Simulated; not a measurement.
The numbers below are computed, except where a source is named.
Task: These are the eigenvalues of the occupied orbitals of an atom or ion with whole-number occupations (eV). Level of theory: non-relativistic Kohn-Sham, SCAN, spin-polarised, spherical densities, point nucleus; meta-GGA in the generalised Kohn-Sham scheme (a radial shooting solver on a logarithmic mesh with Libxc functionals).

orbital  eigenvalue
1s up     -132334.0
1s down   -132333.9
2s up     -23627.97
2s down   -23627.82
2p up     -22958.59
2p down   -22958.45
3s up     -6255.822
3s down   -6255.713
3p up     -5915.988
3p down   -5915.876
3d up     -5281.915
3d down   -5281.792
4s up     -1723.395
4s down   -1723.310
4p up     -1558.169
4p down   -1558.057
4d up     -1249.564
4d down   -1249.413
4f up     -819.3878
4f down   -819.2290
5s up     -418.3347
5s down   -418.1672
5p up     -348.5751
5p down   -348.4115
5d up     -223.8134
5d down   -223.5988
6s up      -86.9270
5f up      -71.5857
5f down    -70.9903
6p up      -66.2595
6p down    -64.0236
6d up      -34.9078
6f up      -12.3759

Which element is it, and in what charge state? The configuration may be excited. Open shells, if any, are filled with parallel spins first.

Result: Z = 105, dubnium, charge +3: Db3+ in [Xe] 4f14 5d10 5f14 6s1 6p6 6d2 6f1. The list shows which subshells hold electrons but not how many an open one holds; the 1s level, -4863.2 hartree, gives Z - s = 98.6 by -(Z - s)^2/2, which with screening narrows Z to a few neighbours, and the depths of the outer levels then fix element, charge and occupations together.

Run time: the calculation behind this took 0.38 s (wall time) on one thread (processor not recorded).
